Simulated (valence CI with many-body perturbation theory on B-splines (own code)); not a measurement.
Ac82+: electric-dipole lines

Level of theory: relativistic CI+MBPT: five valence electrons over a frozen Dirac-Fock core [He], radial functions for each j: 9 s, 9 p, 8 d, 6 f, 3 g, 1 h, with the one-electron correlation potential Σ1, the two-electron term Σ2, the three-electron term Σ3, Breit, model QED; selected CI, second order for the rest (own B-spline code, finite nucleus).

No measured spectrum was set against this ion. As an estimate, large intervals hold to a few tenths of a per cent, small ones and those within an open d or f shell to about a per cent. Among the levels kept, up to 1200 cm⁻¹ of a level comes from second order outside the variational space, and about a tenth of that is noise between levels of different J, which matters for small intervals.

Lines 51 to 100 of 255 in falling wavelength, among levels below 1324.1 Ry, chosen from the strongest by gf and those to the six lowest levels. Wavelengths and rates use the calculated energies. Electric multipoles are in the length gauge, E1 and E2 with the static RPA response of the core. Weak lines are less certain than strong ones. Lines between different terms over intervals too small for the method are left out, as are lines whose strength nearly cancels. The highest levels of a list are the least certain.

Levels are named by their leading jj configuration (3d3/2^4 stands for four electrons in 3d with j = 3/2), which in mixed levels can hold well under half, so a name can repeat and another be missing. Letters in brackets count levels of one name in rising energy.

| λ vac (nm) | Upper | Lower | A (s⁻¹) | log gf | Branch % |
| --- | --- | --- | --- | --- | --- |
| 1.104 | (2s^2 2p1/2 2p3/2 3d3/2) J=7/2 | (2s^2 2p1/2 2p3/2 3p1/2) J=5/2 | 6.53e+12 | -0.02 | 5.1 |
| 1.103 | (2s^2 2p1/2 2p3/2 3d3/2) J=3/2 [a] | (2s^2 2p1/2 2p3/2 3p1/2) J=1/2 | 3.63e+12 | -0.58 | 0.3 |
| 1.103 | (2s 2p1/2^2 2p3/2 3d3/2) J=1/2 [a] | (2s 2p1/2^2 2p3/2 3p1/2) J=3/2 [a] | 6.77e+12 | -0.61 | 1.9 |
| 1.102 | (2s^2 2p1/2 2p3/2 3p3/2) J=3/2 [a] | (2s^2 2p1/2 2p3/2 3s) J=5/2 | 1.04e+12 | -1.12 | 5.8 |
| 1.102 | (2s^2 2p1/2 2p3/2 3p3/2) J=1/2 [a] | (2s^2 2p1/2 2p3/2 3s) J=1/2 | 6.20e+12 | -0.65 | 35.6 |
| 1.099 | (2s 2p1/2^2 2p3/2 3d3/2) J=1/2 [b] | (2s 2p1/2^2 2p3/2 3p1/2) J=1/2 | 5.86e+12 | -0.67 | 0.8 |
| 1.097 | (2s^2 2p1/2 2p3/2 3p3/2) J=7/2 | (2s^2 2p1/2 2p3/2 3s) J=5/2 | 9.69e+12 | 0.15 | 54.8 |
| 1.097 | (2s^2 2p1/2 2p3/2 3p3/2) J=3/2 [a] | (2s^2 2p1/2 2p3/2 3s) J=1/2 | 2.57e+12 | -0.73 | 14.4 |
| 1.094 | (2s^2 2p1/2 2p3/2 3d3/2) J=1/2 [a] | (2s^2 2p1/2 2p3/2 3p1/2) J=1/2 | 5.94e+12 | -0.67 | 0.9 |
| 1.094 | (2s^2 2p1/2 2p3/2 3p3/2) J=5/2 [a] | (2s^2 2p1/2 2p3/2 3s) J=3/2 [a] | 9.65e+12 | 0.02 | 62.2 |
| 1.092 | (2s 2p1/2^2 2p3/2 3p3/2) J=5/2 [a] | (2s 2p1/2^2 2p3/2 3s) J=3/2 [a] | 3.87e+12 | -0.38 | 0.6 |
| 1.088 | (2s 2p1/2^2 2p3/2 3p3/2) J=7/2 | (2s 2p1/2^2 2p3/2 3s) J=5/2 | 8.47e+12 | 0.08 | 2.2 |
| 1.087 | (2s^2 2p1/2 2p3/2 3d3/2) J=5/2 [b] | (2s^2 2p1/2 2p3/2 3p1/2) J=5/2 | 2.28e+12 | -0.62 | 0.1 |
| 1.087 | (2s 2p1/2^2 2p3/2 3p3/2) J=1/2 [a] | (2s 2p1/2^2 2p3/2 3s) J=3/2 [a] | 8.31e+12 | -0.53 | 0.9 |
| 1.084 | (2s^2 2p1/2 2p3/2 3p3/2) J=3/2 [a] | (2s^2 2p1/2 2p3/2 3s) J=3/2 [a] | 1.23e+12 | -1.06 | 6.9 |
| 1.082 | (2s 2p1/2^2 2p3/2 3p3/2) J=3/2 [b] | (2s 2p1/2^2 2p3/2 3s) J=3/2 [b] | 4.49e+12 | -0.50 | 0.9 |
| 1.081 | (2s^2 2p1/2 2p3/2 3d3/2) J=3/2 [b] | (2s^2 2p1/2 2p3/2 3p1/2) J=5/2 | 1.49e+12 | -0.98 | 0.0 |
| 1.080 | (2s^2 2p1/2^2 3p3/2) J=3/2 | (2s^2 2p1/2^2 3s) J=1/2 | 1.03e+13 | -0.14 | 69.1 |
| 1.078 | (2s^2 2p1/2 2p3/2 3p3/2) J=3/2 [b] | (2s^2 2p1/2 2p3/2 3s) J=3/2 [b] | 3.02e+12 | -0.68 | 21.6 |
| 1.077 | (2s 2p1/2^2 2p3/2 3p3/2) J=3/2 [a] | (2s 2p1/2^2 2p3/2 3s) J=5/2 | 1.88e+12 | -0.88 | 0.2 |
| 1.070 | (2s^2 2p1/2 2p3/2 3p3/2) J=5/2 [b] | (2s^2 2p1/2 2p3/2 3s) J=3/2 [b] | 5.18e+12 | -0.27 | 30.2 |
| 1.070 | (2s^2 2p1/2 2p3/2 3d3/2) J=3/2 [b] | (2s^2 2p1/2 2p3/2 3p1/2) J=3/2 [a] | 1.09e+12 | -1.12 | 0.0 |
| 1.070 | (2s 2p1/2^2 2p3/2 3p3/2) J=3/2 [b] | (2s 2p1/2^2 2p3/2 3s) J=1/2 | 5.79e+12 | -0.40 | 1.2 |
| 1.070 | (2s^2 2p1/2 2p3/2 3p3/2) J=3/2 [b] | (2s^2 2p1/2 2p3/2 3s) J=5/2 | 1.07e+12 | -1.14 | 7.6 |
| 1.065 | (2s^2 2p1/2 2p3/2 3p3/2) J=3/2 [b] | (2s^2 2p1/2 2p3/2 3s) J=1/2 | 3.27e+12 | -0.65 | 23.3 |
| 1.065 | (2s 2p1/2^2 2p3/2 3p3/2) J=1/2 [b] | (2s 2p1/2^2 2p3/2 3s) J=1/2 | 8.33e+12 | -0.55 | 5.9 |
| 1.062 | (2s^2 2p1/2 2p3/2 3p3/2) J=5/2 [b] | (2s^2 2p1/2 2p3/2 3s) J=5/2 | 5.40e+12 | -0.26 | 31.5 |
| 1.058 | (2s^2 2p1/2 2p3/2 3d3/2) J=1/2 [b] | (2s^2 2p1/2 2p3/2 3p1/2) J=3/2 [a] | 1.97e+12 | -1.18 | 0.0 |
| 1.056 | (2s 2p1/2^2 2p3/2 3p3/2) J=5/2 [a] | (2s 2p1/2^2 2p3/2 3s) J=5/2 | 5.57e+12 | -0.25 | 0.8 |
| 1.053 | (2s^2 2p1/2 2p3/2 3p3/2) J=3/2 [b] | (2s^2 2p1/2 2p3/2 3s) J=3/2 [a] | 3.64e+12 | -0.62 | 25.9 |
| 1.042 | (2s^2 2p1/2 2p3/2 3p3/2) J=1/2 [b] | (2s^2 2p1/2 2p3/2 3s) J=3/2 [b] | 8.98e+12 | -0.53 | 37.5 |
| 1.029 | (2s^2 2p1/2 2p3/2 3p3/2) J=1/2 [b] | (2s^2 2p1/2 2p3/2 3s) J=1/2 | 2.87e+12 | -1.04 | 12.0 |
| 1.015 | (2s 2p1/2^2 2p3/2 3p3/2) J=5/2 [b] | (2s 2p1/2^2 2p3/2 3s) J=3/2 [a] | 1.07e+12 | -1.00 | 0.2 |
| 0.4359 | (2s^2 2p3/2^3) J=3/2 | (2s 2p1/2^2 2p3/2^2) J=1/2 | 7.77e+10 | -3.05 | 7.6 |
| 0.4155 | (2s^2 2p3/2^3) J=3/2 | (2s 2p1/2^2 2p3/2^2) J=5/2 | 9.20e+10 | -3.02 | 9.0 |
| 0.3294 | (2s 2p1/2 2p3/2^3) J=3/2 [a] | (2s^2 2p1/2 2p3/2^2) J=1/2 | 5.00e+11 | -2.49 | 0.8 |
| 0.3246 | (2s 2p1/2^2 2p3/2^2) J=5/2 | (2s^2 2p1/2^2 2p3/2) J=3/2 | 1.97e+13 | -0.73 | 99.6 |
| 0.3231 | (2s 2p1/2 2p3/2^3) J=3/2 [a] | (2s^2 2p1/2 2p3/2^2) J=5/2 | 2.04e+12 | -1.89 | 3.2 |
| 0.3213 | (2s 2p1/2 2p3/2^3) J=3/2 [a] | (2s^2 2p1/2 2p3/2^2) J=3/2 | 6.09e+13 | -0.42 | 95.4 |
| 0.3194 | (2s 2p1/2 2p3/2^3) J=5/2 | (2s^2 2p1/2 2p3/2^2) J=5/2 | 5.92e+13 | -0.26 | 93.4 |
| 0.3178 | (2s 2p1/2 2p3/2^3) J=1/2 | (2s^2 2p1/2 2p3/2^2) J=1/2 | 4.23e+13 | -0.89 | 27.2 |
| 0.3177 | (2s 2p1/2 2p3/2^3) J=5/2 | (2s^2 2p1/2 2p3/2^2) J=3/2 | 3.97e+12 | -1.44 | 6.3 |
| 0.3174 | (2s 2p1/2 2p3/2^3) J=3/2 [b] | (2s^2 2p1/2 2p3/2^2) J=1/2 | 3.99e+13 | -0.62 | 25.9 |
| 0.3172 | (2p1/2^2 2p3/2^3) J=3/2 | (2s 2p1/2^2 2p3/2^2) J=3/2 | 1.25e+14 | -0.12 | 65.9 |
| 0.3172 | (2s 2p1/2^2 2p3/2 3p3/2) J=5/2 [b] | (2s^2 2p1/2^2 3p3/2) J=3/2 | 8.07e+13 | -0.14 | 14.6 |
| 0.3171 | (2p1/2 2p3/2^4) J=1/2 | (2s 2p1/2 2p3/2^3) J=3/2 [b] | 1.70e+14 | -0.29 | 66.4 |
| 0.3171 | (2p1/2^2 2p3/2^3) J=3/2 | (2s 2p1/2^2 2p3/2^2) J=1/2 | 3.00e+13 | -0.74 | 15.8 |
| 0.3167 | (2p1/2 2p3/2^4) J=1/2 | (2s 2p1/2 2p3/2^3) J=1/2 | 8.25e+13 | -0.61 | 32.2 |
| 0.3165 | (2s 2p1/2^2 2p3/2 3d3/2) J=3/2 [b] | (2s^2 2p1/2^2 3d3/2) J=3/2 | 8.35e+13 | -0.30 | 15.6 |
| 0.3163 | (2s 2p3/2^4) J=1/2 | (2s^2 2p3/2^3) J=3/2 | 1.30e+14 | -0.41 | 99.0 |

(1) How does gf follow from A for the line at 0.4359 nm?

Results:

(1) gf = 1.4992 × (2J+1)_upper × A / σ², with σ = 22942159 cm⁻¹ and 2J+1 = 4: gf = 0.000885.

Timing: the calculation behind this needed 91 s of wall time on one thread of AMD EPYC 9R45 (Zen 5). The host was shared, so the time is rough.
